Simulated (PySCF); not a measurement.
Someone meant to run PySCF with M06/cc-pVDZ on Li$_{2}$, charge +1, doublet, geometry from GFN2-xTB (such geometries of metal compounds can be far from the true shape) (a state made from the parent by changing its charge; the spin is typed, not shown lowest).

Input for PySCF:
```python
from pyscf import gto, scf, dft

mol = gto.Mole()
mol.atom = '''
Li    0.00000000    0.00000000    0.13703218
Li    0.00000000    0.00000000    1.37032182
'''
mol.basis = 'cc-pvdz'
mol.charge = 1
mol.spin = 1
mol.verbose = 4
mol.build()

mf = dft.UKS(mol)
mf.xc = 'm06'
mf.kernel()
mf.analyze()
```

Output, abridged:

```
PySCF version 2.14.0

[INPUT] verbose = 4
[INPUT] num. atoms = 2
[INPUT] num. electrons = 5
[INPUT] charge = 1
[INPUT] spin (= nelec alpha-beta = 2S) = 1
[INPUT] symmetry False subgroup None
[INPUT] Mole.unit = angstrom
[INPUT] Symbol           X                Y                Z      unit          X                Y                Z       unit  Magmom
[...]
nuclear repulsion = 3.8617002395966
number of shells = 10
number of NR pGTOs = 52
number of NR cGTOs = 28
basis = cc-pvdz
ecp = {}

******** <class 'pyscf.dft.uks.UKS'> ********
method = UKS
initial guess = minao
damping factor = 0
level_shift factor = 0
DIIS = <class 'pyscf.scf.diis.CDIIS'>
diis_start_cycle = 1
diis_space = 8
diis_damp = 0
SCF conv_tol = 1e-09
SCF conv_tol_grad = None
SCF max_cycles = 50
direct_scf = True
direct_scf_tol = 1e-13
number electrons alpha = 3  beta = 2
XC library pyscf.dft.libxc version 7.1.2
    S. Lehtola, C. Steigemann, M. J. T. Oliveira, and M. A. L. Marques,  SoftwareX 7, 1–5 (2018)
XC functionals = m06
    Y. Zhao and D. G. Truhlar,  Theor. Chem. Acc. 120, 215 (2008)
    Y. Zhao and D. G. Truhlar,  Theor. Chem. Acc. 120, 215 (2008)
radial grids:
    Treutler-Ahlrichs [JCP 102, 346 (1995); DOI:10.1063/1.469408] (M4) radial grids

becke partition: Becke, JCP 88, 2547 (1988); DOI:10.1063/1.454033
pruning grids: <function nwchem_prune>
grids dens level: 3
symmetrized grids: False
atomic radii adjust function: <function treutler_atomic_radii_adjust>
small_rho_cutoff = 0
Set gradient conv threshold to 3.16228e-05
tot grids = 27448
init E= -14.9473742878987

cycle= 1 E= -14.5920582052194  delta_E= 0.355  |g|= 0.0467  |ddm|= 0.575

cycle= 2 E= -14.599305464705  delta_E= -0.00725  |g|= 0.0136  |ddm|= 0.31
cycle= 3 E= -14.5997189723313  delta_E= -0.000414  |g|= 0.00592  |ddm|= 0.0756
cycle= 4 E= -14.5998515603873  delta_E= -0.000133  |g|= 0.00077  |ddm|= 0.0603
cycle= 5 E= -14.5998539586654  delta_E= -2.4e-06  |g|= 0.000233  |ddm|= 0.00692
cycle= 6 E= -14.5998540993714  delta_E= -1.41e-07  |g|= 0.000109  |ddm|= 0.00216
cycle= 7 E= -14.5998541092089  delta_E= -9.84e-09  |g|= 2.04e-05  |ddm|= 0.00116
cycle= 8 E= -14.5998541102413  delta_E= -1.03e-09  |g|= 3.52e-06  |ddm|= 0.00015
cycle= 9 E= -14.599854110275  delta_E= -3.38e-11  |g|= 5.51e-07  |ddm|= 3.54e-05
Extra cycle  E= -14.5998541102759  delta_E= -9.02e-13  |g|= 1.26e-07  |ddm|= 4.29e-06
converged SCF energy = -14.5998541102759  <S^2> = 0.75000272  2S+1 = 2.0000027
**** SCF Summaries ****
Total Energy =                         -14.599854110275905
Nuclear Repulsion Energy =               3.861700239596596
One-electron Energy =                  -24.759768451681850
Two-electron Energy =                    6.298214101809349
Two-electron Coulomb Energy =            9.873151774886848
DFT Exchange-Correlation Energy =       -3.574937673077499
**** MO energy ****
                             alpha | beta                alpha | beta
[...]
To work with the spin densities directly, `use mulliken_meta_spin()` only printing them here.

 ** Mulliken spin pop alpha/beta on meta-lowdin orthogonal AOs **
 ** Mulliken Spin Density (per AO)  **
spin_pop of  0 Li 1s        0.00014
spin_pop of  0 Li 2s        0.45557
spin_pop of  0 Li 3s        0.03053
spin_pop of  0 Li 2px       0.00000
spin_pop of  0 Li 2py       0.00000
spin_pop of  0 Li 2pz       0.00461
spin_pop of  0 Li 3px       0.00000
spin_pop of  0 Li 3py       0.00000
spin_pop of  0 Li 3pz       0.00670
spin_pop of  0 Li 3dxy      0.00000
spin_pop of  0 Li 3dyz      0.00000
spin_pop of  0 Li 3dz^2     0.00245
spin_pop of  0 Li 3dxz      0.00000
spin_pop of  0 Li 3dx2-y2    0.00000
spin_pop of  1 Li 1s        0.00014
spin_pop of  1 Li 2s        0.45557
spin_pop of  1 Li 3s        0.03053
spin_pop of  1 Li 2px       0.00000
spin_pop of  1 Li 2py       0.00000
spin_pop of  1 Li 2pz       0.00461
spin_pop of  1 Li 3px       0.00000
spin_pop of  1 Li 3py       0.00000
spin_pop of  1 Li 3pz       0.00670
spin_pop of  1 Li 3dxy      0.00000
spin_pop of  1 Li 3dyz      0.00000
spin_pop of  1 Li 3dz^2     0.00245
spin_pop of  1 Li 3dxz      0.00000
spin_pop of  1 Li 3dx2-y2    0.00000
 ** Mulliken Spin Density (per atom)  **
spin density of  0 Li =      0.50000
spin density of  1 Li =      0.50000
 ** Mulliken pop alpha/beta on meta-lowdin orthogonal AOs **
 ** Mulliken pop       alpha | beta **
[...]
In total             3.00000 | 2.00000
 ** Mulliken atomic charges   ( Nelec_alpha | Nelec_beta ) **
charge of  0Li =      0.50000  (     1.50000      1.00000 )
charge of  1Li =      0.50000  (     1.50000      1.00000 )

WARN: System has nonzero charge 1; the dipole moment is origin-dependent.
Location of origin: [0. 0. 0.]

Dipole moment(X, Y, Z, Debye): -0.00000, -0.00000,  3.62006
```

Problem. Find the mistake and give the fix.

Solution. Atom 1 was placed far too close to atom 2. The run ends without an error, but with the wrong result: -14.59985 Eh against -14.81330 Eh for the correct input (133.9 kcal/mol). Signs: nuclear repulsion 3.86 Eh in place of 1.74 Eh. Mend: move it back to a bonding distance.
```diff
 mol.atom = '''
-Li    0.00000000    0.00000000    0.13703218
-Li    0.00000000    0.00000000    1.37032182
+    Li   -0.000000   -0.000000   -1.370322
+    Li    0.000000    0.000000    1.370322
 '''
```
